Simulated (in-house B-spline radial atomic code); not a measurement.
How numerical settings move a run on Og3+, [Rn] 5f14 6d10 7s2 7p3. Computed with an all-electron radial atomic-structure program (B-spline basis): Dirac-Hartree-Fock, average of configuration, Fermi nucleus of rms radius 6.13519 fm.

Command:
```bash
python run_scf.py task.json out
```
Settings of the sound reference run:
```
Z                118
electrons        115
configuration    [Rn] 5f14 6d10 7s2 7p3
hamiltonian      dirac
method           hf
spin_polarised   False
nucleus          fermi
rms_radius       6.135194
mass_number      295
atomic_mass      295.2162
speed_of_light   137.036
knot_spacing     0.22
spline_order     8
gauss_points     12
box_radius       16.22
max_iterations   70
damping          0.5
damped_steps     3
diis_vectors     10
tolerance        1e-08
start            Thomas-Fermi
```

Cost of the run: 3 s on 1 thread of Arm Neoverse N1 (shared host).

It converges in 10 iterations to -54804.253419 hartree, with 7p3/2 at -33.3236 eV. The other runs change the listed settings, some to values that make no sense; their results aren't properties of the atom or ion. Radii are in bohr (the nuclear one in fm), a minus after a letter asks for a j subshell, and «unchanged» means within 1e-8 hartree. The run stops when the residual is below 10 × tolerance × max(1, Z/10), or a noise floor if that is larger, and the energy moves by less than 1e-8 × √|E| hartree; so very loose and very tight tolerances often act alike.

```tsv
changed settings	outcome
max_iterations = 12	converged in 10 iterations, energy unchanged
knot_spacing = 1.4	converged in 10 iterations, energy +2.89e+03 hartree from the reference, 7p3/2 level +9.9e-01 eV (the program warns: 7p3/2 reaches the box edge; 2s1/2 reaches the box edge)
knot_spacing = 0.15	converged in 10 iterations, energy -2.12e-06 hartree from the reference
knot_spacing = 0.4	converged in 10 iterations, energy +1.54e-01 hartree from the reference, 7p3/2 level +3.0e-03 eV
spline_order = 7, max_iterations = 2, damping = 0.2, diis_vectors = 20	not converged after 2 iterations, last residual 4.0e-01, last energy +1.09e+00 hartree from the reference
electrons = 123, configuration = [Rn] 5f14 6d10 7s2 7p3 9s2 9p6, max_iterations = 50	not converged after 50 iterations, last residual 1.5e-02
spline_order = 3, max_iterations = 60, damping = 0.95	converged in 11 iterations, energy +2.66e+00 hartree from the reference, 7p3/2 level +3.0e-02 eV
damping = 0.95	converged in 11 iterations, energy unchanged, 7p3/2 level +4.7e-06 eV
electrons = 118, configuration = [Rn] 5f14 6d10 7s2 7p3 8s3, max_iterations = 50	stopped with error: shell 8s holds at most 2 electrons
knot_spacing = 0.1	converged in 10 iterations, energy +1.64e-06 hartree from the reference
max_iterations = 5	not converged after 5 iterations, last residual 1.4e-02, last energy +1.52e-03 hartree from the reference
knot_spacing = 0.55	converged in 10 iterations, energy +1.53e+01 hartree from the reference, 7p3/2 level +3.2e-01 eV (the program warns: 5s1/2 reaches the box edge; 5p1/2 reaches the box edge)
knot_spacing = 1	converged in 10 iterations, energy +1.87e+03 hartree from the reference, 7p3/2 level +3.8e+00 eV (the program warns: 7p3/2 reaches the box edge; 2s1/2 reaches the box edge)
max_iterations = 8	not converged after 8 iterations, last residual 4.7e-05, last energy +6.70e-08 hartree from the reference
max_iterations = 50, damping = 0.95, diis_vectors = 0, tolerance = 0.0001	not converged after 50 iterations, last residual 2.2e-02, last energy +2.07e-03 hartree from the reference
damping = 0.2	converged in 9 iterations, energy unchanged, 7p3/2 level +9.7e-06 eV
```

What happens with knot_spacing = 2?

Converged in 10 iterations, energy +1.10e+04 hartree from the reference, 7p3/2 level -3.2e+00 eV (the program warns: 7p3/2 reaches the box edge; 1s1/2 reaches the box edge).

What happens with knot_spacing = 0.3?

Converged in 10 iterations, energy +9.14e-04 hartree from the reference, 7p3/2 level -2.0e-05 eV.

What happens with damping = 0.8?

Converged in 10 iterations, energy unchanged, 7p3/2 level -3.6e-06 eV.

What happens with knot_spacing = 0.75?

Converged in 10 iterations, energy +4.02e+02 hartree from the reference, 7p3/2 level -4.1e-01 eV (the program warns: 7p3/2 reaches the box edge; 3s1/2 reaches the box edge).
